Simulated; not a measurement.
Input:

Input:
```yaml
crystal:
  periodic: [false, false, false]
  atoms:
    - {symbol: P, position_ang: [-1.36908050, -0.53372311, 0.32574734]}
    - {symbol: P, position_ang: [1.00129967, 0.18240074, -0.21168870]}
    - {symbol: H, position_ang: [-1.65274721, 0.75010587, 0.78892132]}
    - {symbol: H, position_ang: [-1.76622263, -0.18981976, -0.96450624]}
    - {symbol: H, position_ang: [1.48304492, -0.84091420, 0.59154951]}
    - {symbol: H, position_ang: [2.32566417, 0.59537707, -0.52456629]}
basis:
  gaussian:
    orbitals: def2-TZVP
hamiltonian:
  xc: b3lyp
  dispersion: d3bj
magnetization: {spin_polarized: true, initial_magnetization: 2}
relax: {f_tol: 0.002, max_steps: 150}
```

Question: Predict the final energy.

Answer: -685.08101 Eh (B3LYP-D3(BJ)/def2-TZVP). The basis has 98 functions. This is the triplet of P2H4, not the singlet ground state of diphosphine: the P–P bond opens in the relaxation, and the energy is that of two loosely bound PH2 radicals.
